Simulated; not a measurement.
Input file:

```yaml
crystal:
  periodic: [false, false, false]
  atoms:
    - { symbol: Ge, position_ang: [0.0, 0.0, 0.0] }
    - { symbol: F, position_ang: [0.0, 0.0, 1.93] }
    - { symbol: F, position_ang: [1.5842, 0.0, -0.5594] }
    - { symbol: Cl, position_ang: [-1.0456, 1.8115, -0.7393] }
    - { symbol: Cl, position_ang: [-1.0456, -1.8115, -0.7393] }
    - { symbol: F, position_ang: [0.0, 0.0, 3.37] }
magnetization:
  spin_polarized: true
  initial_magnetization: 1
basis:
  gaussian: { orbitals: def2-SVP }
hamiltonian:
  xc: pbe0
relax:
  f_tol: 0.15
  max_steps: 25
  restrain:
    - { distance: [1, 5], at: 2.34, k: 30.0 }
    - { distance: [0, 1], at: 1.68, k: 30.0 }
output:
  orbitals: {}
```

Launched with:

```bash
$ dft run input.yaml --threads 4 --pin off --max-ram 5120MiB --backend cpu --events-out ev --progress --plain --runs-dir out
```

Hardware: 4 threads of Arm Neoverse V2, with other jobs on the host.

**Question.** Roughly how long does this run take, and how much memory?

**Answer.** 38 s, with a peak of 0.48 GiB, for 5 ionic steps.
